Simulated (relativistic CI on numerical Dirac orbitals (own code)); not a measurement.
# Lv XCII: sensitivity of the levels to the model

Base calculation: Dirac-Coulomb-Breit CI, orbitals from a KLI potential per configuration, model QED (radiative potential, 1s self-energy scaled to tabulated hydrogen-like ionisation energies up to Z = 110 and extrapolated), unscaled Slater integrals.

Configuration list (outside the closed core [Ne]): 3s2 3p6 3d7, 3s2 3p5 3d8, 3s2 3p4 3d9, 3s 3p6 3d8, 3p6 3d9, 3s2 3p6 3d6 4s, 3s 3p5 3d9, 3s2 3p6 3d6 4p, 3s2 3p6 3d6 4d, 3s2 3p4 3d8 4s, 3s2 3p5 3d7 4s, 3s2 3p6 3d6 4f, 3s2 3p6 3d5 4s2, 3s2 3p4 3d8 4p, 3s2 3p5 3d7 4p, 3s2 3p6 3d6 5s. Levels of other configurations are missing.

Variants: (1) valence Slater integrals scaled by 0.9; (2) QED terms removed. Shifts of the energy above 3s2 3p6 3d7 4F_9/2, in eV, for the lowest level and the first level of each name with at least 55 % of one term (blank where a level changes its place among those of its configuration and J or its character, or is not in the variant):

| Level | Base | Δ(1) | Δ(2) |
| --- | --- | --- | --- |
| 3s2 3p6 3d7 4F_9/2 | 0.00 | 0.00 | 0.00 |
| 3s2 3p6 3d7 4F_7/2 | 568.46 | +0.67 | -1.02 |
| 3s2 3p6 3d7 2H_11/2 | 589.23 | -2.23 | -1.02 |
| 3s2 3p6 3d7 2F_7/2 | 607.36 | -3.37 | -1.01 |
| 3s2 3p6 3d7 2F_5/2 | 614.04 | -3.81 | -1.01 |
| 3s2 3p6 3d7 2D_3/2 | 650.59 | -6.96 | -1.00 |
| 3s2 3p6 3d7 4F_5/2 | 1148.10 | +0.24 | -2.04 |
| 3s2 3p5 3d8 4G°_11/2 | 1201.44 | +4.80 | +6.04 |
| 3s2 3p5 3d8 4F°_9/2 | 1234.35 | +1.63 | +6.05 |
| 3s2 3p5 3d8 2P°_1/2 | 1259.47 | -0.34 | +6.05 |
| 3s2 3p5 3d8 2P°_3/2 | 1288.00 | -2.85 | +6.06 |
| 3s2 3p5 3d8 4G°_9/2 | 1781.64 | +3.03 | +5.03 |
| 3s2 3p5 3d8 2H°_11/2 | 1813.27 | -0.67 | +5.04 |
| 3s2 3p5 3d8 2G°_9/2 | 1851.72 | -4.13 | +5.05 |
| 3s2 3p5 3d8 2F°_5/2 | 1876.82 | -6.08 | +5.06 |
| 3s2 3p5 3d8 4D°_1/2 | 2401.87 | -2.28 | +4.04 |
| 3s2 3p4 3d9 4F_9/2 | 2470.21 | +3.64 | +11.90 |
| 3s2 3p4 3d9 2P_1/2 | 2490.55 | +2.07 | +11.90 |
| 3s2 3p4 3d9 2D_5/2 | 2523.77 | -1.21 | +11.90 |
| 3s2 3p4 3d9 4P_1/2 | 3082.16 | -1.20 | +10.92 |
| 3s2 3p4 3d9 2D_3/2 | 3120.02 | -4.95 | +10.91 |

At this charge energies of transitions that change n are usually good to better than 1 %, and those within a shell (Δn = 0) to a few per cent.

Ionisation energy from the two ground configurations alone: base 14086.4 eV.

LS names give the leading component of a level, which can be under half, so a name can repeat, a term be missing and a line seem to break the LS rules.

Run times: 3 timed runs behind this took 0.83 to 1.1 s of wall time each, on one thread (processor not recorded).
